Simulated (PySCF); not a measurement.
## Substituent chemical shifts

Parent skeleton `[CH3:1][SiH2:2][O:3][SiH2:4][CH3:5]`; one hydrogen on atom 2 is replaced by X. Hydrogens on one atom are averaged.

Method: GFN2-xTB structure, σ from GIAO-PBE0/pcSseg-1, in PySCF 2.14 (one computed conformer, gas phase, relativity neglected, averaged over atoms made equivalent by symmetry, fast rotation or ring inversion).

Shifts are taken against calculated references (same method and geometry level): 13C (186.93 ppm), 29Si (349.16 ppm), 1H (31.72 ppm) against TMS; H2O for 17O (336.08 ppm).

Parent (X = H): C1 0.8, Si2 -24.0, O3 29.5, Si4 -24.0, C5 0.8, H(C1) 0.25, H(Si2) 5.23, H(Si4) 5.23, H(C5) 0.25 ppm. Effects are Δδ = δ(X) − δ(H), positive for deshielding.

(1) Give Δδ (ppm) for X = Cl, OiPr, F, propynyl, CHF2, SSiH3, ethynyl, CH2F, COCH3.

(2) Which position responds most, and to which substituents?

Answers

(1) 
```
       X                     SMILES    C1    Si2     O3   Si4    C5  H(C1)  H(Si2)  H(Si4)  H(C5)
      Cl       C[SiH2]O[Si@@H](C)Cl  +5.0  +13.4  +36.7  +4.2  -0.7  +0.16   +0.26   +0.03  +0.18
    OiPr   C[SiH2]O[Si@@H](C)OC(C)C  -0.1   -8.6  +32.4  -1.3  +0.3  -0.20   -0.16   +0.01  +0.10
       F        C[SiH2]O[Si@@H](C)F  +0.2   +5.9  +38.7  +3.5  -0.2  -0.01   -0.21   +0.06  +0.19
propynyl      CC#C[Si@H](C)O[SiH2]C  +2.2  -13.9  +15.0  +1.0  -0.5  +0.05   -0.09   +0.01  +0.14
    CHF2     C[SiH2]O[Si@H](C)C(F)F  -3.0   +3.2   +4.3  +6.9  -0.6  +0.05   -0.21   +0.05  +0.15
   SSiH3  C[SiH2]O[Si@@H](C)S[SiH3]  +2.8  +19.7  +33.0  +4.3  +0.2  +0.21   +0.25   +0.00  +0.16
 ethynyl      C#C[Si@@H](C)O[SiH2]C  +2.4  -14.2  +12.9  +2.6  -0.5  +0.12   -0.03   +0.04  +0.19
    CH2F        C[SiH2]O[Si@H](C)CF  -1.7   +7.5   +3.3  +1.3  -0.2  +0.13   +0.01   -0.03  -0.03
   COCH3   C[SiH2]O[Si@@H](C)C(C)=O  -1.4  -11.0   +0.3  +7.5  -0.8  +0.12   -0.06   +0.03  +0.10
```

(2) O3: from +0.3 ppm with COCH3 to +38.7 ppm with F.

Experimental scales use liquid or dissolved standards, which lie at an offset from isolated H2O (liquid H2O: subtract about 36 ppm).

Time and hardware: 10 timed runs behind this (PBE0/pcSseg-1 NMR shielding; inputs of 15 to 25 atoms) took 11 s to 2.3 min of wall time each (median 34 s), on one thread of various Arm Neoverse and Intel Xeon processors (where recorded). Some hosts were shared with other jobs, which can slow a run.
